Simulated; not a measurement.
The numbers below are computed, except where a source is named.
Species: the mendelevium ion Md22+. Configuration: [Xe] 4f14 5d10 6s1 (the NIST ground configuration). Code: a radial shooting solver on a logarithmic mesh with Libxc functionals. Model: scalar-relativistic Kohn-Sham, LDA (Slater exchange, Perdew-Wang correlation), spin-polarised, spherical densities, finite nucleus; open shells are filled with parallel spins first (spin-orbit coupling, left out, can overturn this in heavy ions); Fermi nuclear charge, rms radius 5.89 fm (estimated from 0.836 A^(1/3) + 0.57 fm). Some entries of the table are withheld. Estimate them.

orbital,occ.,eigenvalue (hartree),<1/r> (bohr^-1),<r> (bohr)
1s up,1,-5388.656,146.6,0.01181
1s down,1,-5388.649,146.6,0.01181
2s up,1,-1061.311,34.63,0.04953
2s down,1,-1061.307,34.63,0.04953
2p up,3,-853.3856,27.26,0.04752
2p down,3,-853.3819,27.26,0.04752
3s up,1,-290.1324,12.63,0.1282
3s down,1,-290.1286,12.63,0.1282
3p up,3,-233.6050,10.60,0.1346
3p down,3,-233.6012,10.60,0.1346
3d up,5,-191.4038,9.713,0.1231
3d down,5,-191.4001,9.713,0.1231
4s up,1,-91.61668,5.555,0.2744
4s down,1,-91.61132,5.556,0.2744
4p up,3,-73.16059,4.754,0.2996
4p down,3,-73.15469,4.754,0.2996
4d up,5,-57.06409,4.291,0.3089
4d down,5,-57.05779,4.291,0.3089
4f up,7,-40.95567,3.960,0.2969
4f down,7,-40.94953,3.961,0.2969
5s up,1,-35.10978,2.640,0.5443
5s down,1,-35.09728,2.640,0.5441
5p up,3,-28.87845,2.275,0.6079
5p down,3,-28.86147,2.277,0.6074
5d up,5,-22.95343,1.994,0.6716
5d down,5,-22.92817,1.997,0.6706
6s up,1,-17.73879,1.413,0.9833
6s down,0,-17.66379,1.416,0.9821
5f up,0,-17.12634,(1),0.7540
5f down,0,-17.08846,(2),0.7519
6p up,0,-15.31574,1.253,1.091
6p down,0,-15.23585,1.253,1.091
6d up,0,-12.82837,(3),1.212
6d down,0,-12.75314,(4),1.215
7s up,0,(5),0.8906,1.562
7s down,0,(6),0.8863,1.567

Answer. 
(1) 5f up <1/r> (bohr^-1): 1.702
(2) 5f down <1/r> (bohr^-1): 1.707
(3) 6d up <1/r> (bohr^-1): 1.118
(4) 6d down <1/r> (bohr^-1): 1.115
(5) 7s up eigenvalue (hartree): -10.80188
(6) 7s down eigenvalue (hartree): -10.75917

Time and hardware: the calculation behind this needed 14 s on one thread (processor not recorded).
